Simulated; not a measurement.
Correlation energies from several functionals, in hartree. Species: Yb2+ [Xe] 4f14; Ga30+ 1s1; Cs4+ [Kr] 4d10 5s2 5p3; O+ [He] 2s2 2p3; Am2+ [Rn] 5f7. Calculated with a radial shooting solver on a logarithmic mesh with Libxc functionals: non-relativistic Kohn-Sham, PBE, spin-polarised, spherical densities, point nucleus. Every spin shell is full or empty, so the densities are truly spherical. Functionals are evaluated on that one density, not self-consistently.

functional     Yb2+       Ga30+     Cs4+        O+     Am2+
PW92        -7.0468   -0.066025  -5.0575  -0.45912  -9.9571
PBEsol      -4.5943  -0.0086458  -3.1782  -0.22637  -6.6259
LYP         -3.6918           0  -2.6444  -0.20730  -5.1168
PW91        -4.4012   -0.010986  -3.0426  -0.20900  -6.3633
AM05        -6.6221   -0.057541  -4.7222  -0.40993  -9.4194
revTPSS     -4.1300           0  -2.8399  -0.20089  -5.9815
SCAN        -4.1500           0  -2.8063  -0.18931  -5.9934
B95         -5.0830           0  -3.4713  -0.20779  -7.4249

Time and hardware: 5 timed runs behind this took 0.07 to 0.42 s of wall time each (median 0.31 s), on one thread (processor not recorded).
